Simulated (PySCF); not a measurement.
Ranking problems on computed properties.

All species are isolated and taken at one optimised geometry, non-relativistic unless stated; the electronic structure was computed with PySCF and density fitting.

Dipoles, sizes and rotational constants follow the conformer. The torsions of the flexible species, by atom-mapped SMILES:
- `[CH:1]#[C:2][c:3]1[p:4][cH:5][c:6]([O:7][CH3:8])[s:9]1`: C5–C6–O7–C8 0°
- `[CH3:1][NH:2][C@@H:3]1[CH:4]=[C:5]1[C:6]#[N:7]`: C1–N2–C3–C4 160°
- `[PH2:1][c:2]1[cH:3][cH:4][cH:5][cH:6][cH:7]1`: H–P1–C2–C3 138°, H–P1–C2–C3 45°
- `[CH3:1][CH2:2][S:3]([CH3:4])(=[O:5])=[O:6]`: C1–C2–S3–C4 -65°
- `[F:1][C:2]([F:3])([F:4])[CH2:5][O:6][CH2:7][CH2:8][Cl:9]`: F1–C2–C5–O6 -164°, C2–C5–O6–C7 -72°, C5–O6–C7–C8 -168°, O6–C7–C8–Cl9 177°
- `[NH2:1][c:2]1[cH:3][cH:4][cH:5][n:6][cH:7]1`: H–N1–C2–C3 -163°, H–N1–C2–C3 -21°
- `[N:1]#[C:2][CH2:3][CH2:4][CH2:5][C:6]#[N:7]`: C2–C3–C4–C5 64°, C3–C4–C5–C6 62°
- `[CH:1]#[C:2][C@@H:3]1[CH2:4][Si@H:5]([CH2:6][F:7])[NH:8]1`: C4–Si5–C6–F7 177°
- `[CH3:1][SiH2:2][n:3]1[cH:4][cH:5][cH:6][c:7]1[F:8]`: C1–Si2–N3–C4 119°

The conformers of `P#CC1=CCCC1` aren't listed.

Question: Rank by static isotropic polarisability, highest first (CAM-B3LYP/def2-SVPD at GFN2-xTB geometries).
A. `C#Cc1pcc(OC)s1`
B. `Pc1ccccc1`
C. `CN[C@@H]1C=C1C#N`
D. `Fc1cccc(F)p1`
E. `CCS(C)(=O)=O`

Answer: A (122.3 au), B (93.2 au), D (80.7 au), C (71.1 au), E (63.7 au).

Question: Rank by HOMO energy, lowest first (CAM-B3LYP/def2-SVPD at GFN2-xTB geometries).
A. `CCS(C)(=O)=O`
B. `C#CC1=PC=C(OC)S1`
C. `c1(cccnc1)N`
D. `FC(F)(F)COCCCl`
E. `P#CC1=CCCC1`
F. `Pc1ccccc1`
G. `CN[C@@H]1C=C1C#N`
H. `FC1=CC=CC(F)=P1`

Answer: D (-10.01 eV), A (-9.69 eV), H (-8.65 eV), G (-8.39 eV), F (-7.91 eV), E (-7.63 eV), C (-7.47 eV), B (-7.36 eV).

Give the two extremes of that set in hartree.

`FC(F)(F)COCCCl`: -0.368 Eh; `C#Cc1pcc(OC)s1`: -0.270 Eh.

Question: Rank by smallest rotational constant, lowest first (GFN2-xTB).
A. `O(C)c1sc(C#C)pc1`
B. `FC(F)(F)COCCCl`
C. `Pc1ccccc1`
D. `CN[C@@H]1C=C1C#N`
E. `N#CCCCC#N`

Answer: B (0.483 GHz), A (0.615 GHz), C (1.213 GHz), D (1.370 GHz), E (1.475 GHz).

Question: Rank by electronic spatial extent ⟨r²⟩ about the centre of nuclear charge, highest first (CAM-B3LYP/def2-SVPD at GFN2-xTB geometries).
A. `CCS(C)(=O)=O`
B. `C[SiH2]N1C=CC=C1F`
C. `C#C[C@@H]1C[Si@H](CF)N1`
D. `c1(cccc(F)p1)F`
E. `C#Cc1pcc(OC)s1`
F. `CN[C@@H]1C=C1C#N`
G. `PC1=CC=CC=C1`

Answer: E (1746 bohr²), C (1426 bohr²), B (1149 bohr²), D (1018 bohr²), G (945 bohr²), F (850 bohr²), A (676 bohr²).

By how much do the two ends of that ranking differ?

By 1070 bohr², between `C#Cc1pcc(OC)s1` and `CCS(C)(=O)=O`.

Question: Rank by HOMO–LUMO gap, highest first (CAM-B3LYP/def2-SVPD at GFN2-xTB geometries).
A. `Pc1ccccc1`
B. `CCS(C)(=O)=O`
C. `FC(F)(F)COCCCl`
D. `C#Cc1pcc(OC)s1`

Answer: C (11.02 eV), B (10.50 eV), A (8.51 eV), D (6.46 eV).

By how much do the two ends of that ranking differ?

By 4.56 eV, between `FC(F)(F)COCCCl` and `C#Cc1pcc(OC)s1`.

Question: Rank by lowest triplet excitation (Tamm–Dancoff), highest first (TDA CAM-B3LYP/def2-SVPD at GFN2-xTB geometries).
A. `Fc1cccc(F)p1`
B. `C[SiH2]n1c(F)ccc1`
C. `C#Cc1pcc(OC)s1`
D. `PC1=CC=CC=C1`

Answer: B (4.29 eV), D (4.00 eV), A (3.10 eV), C (2.29 eV).

By how much do the two ends of that ranking differ?

By 2.00 eV, between `C[SiH2]n1cccc1F` and `C#Cc1pcc(OC)s1`.

Cost: 11 timed runs behind this (inputs of 11 to 16 atoms) took 24 s to 3 min of wall time each (median 47 s), on one thread of various Arm Neoverse and Intel Xeon processors (where recorded). Some hosts were shared, so the times are rough.
